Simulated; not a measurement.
Numerical settings for neutral meitnerium, [Rn] 5f14 6d7 7s2. Calculated with a radial shooting solver on a logarithmic mesh with Libxc functionals: Dirac Kohn-Sham, BLYP, spin-unpolarised, spherical densities, point nucleus; open shells are shared between the two j in proportion to 2j + 1. The defaults (mesh step 0.008 in ln r, mesh end at 40 bohr or more with all orbitals vanishing there, Anderson mixing 0.5 over 9 steps, residual threshold near 1e-9 with the energy settled to 1e-9 hartree or 1e-11 of itself, here a cap of 95 iterations) give E = -44069.551 hartree and 6d5/2 at -4.939 eV in 15 iterations. Run on one thread of a shared host, so times are rough (Arm Neoverse V2): 0.22 s of CPU time, 0.22 s wall, 15 iterations on 2728 mesh points. Changes against that run (0 stands for a change within the tolerance of the run):

setting                    iterations  converged  E (mhartree)  e(6d5/2) (meV)  CPU (s)
mesh step in ln r 0.05             15        yes         +1.01         -0.0392     0.05
mesh step in ln r 0.003            15        yes             0               0     0.55
mesh step in ln r 0.012            15        yes             0               0     0.15
mesh end (bohr) 8                  15        yes         +1.74           +93.1     0.21
mesh end (bohr) 400                15        yes             0               0     0.22
residual threshold 0.01            10        yes             0            -1.8     0.17
residual threshold 0.1             10        yes             0            -1.8     0.17
mixing 0.05                        28        yes             0               0      0.4
linear mixing, mixing 1            95         no     +3.46e+05       -9.56e+05      5.7
linear mixing, mixing 0.5          31        yes             0               0     0.36
mixing history 3                   17        yes             0               0     0.23
iteration cap 8                     8         no             0           -4.69     0.13

Settings that end as converged yet miss the energy by more than 1 mhartree: mesh step in ln r 0.05 (+0.00101 hartree); mesh end (bohr) 8 (+0.00174 hartree). A mesh that ends early acts as a hard wall.
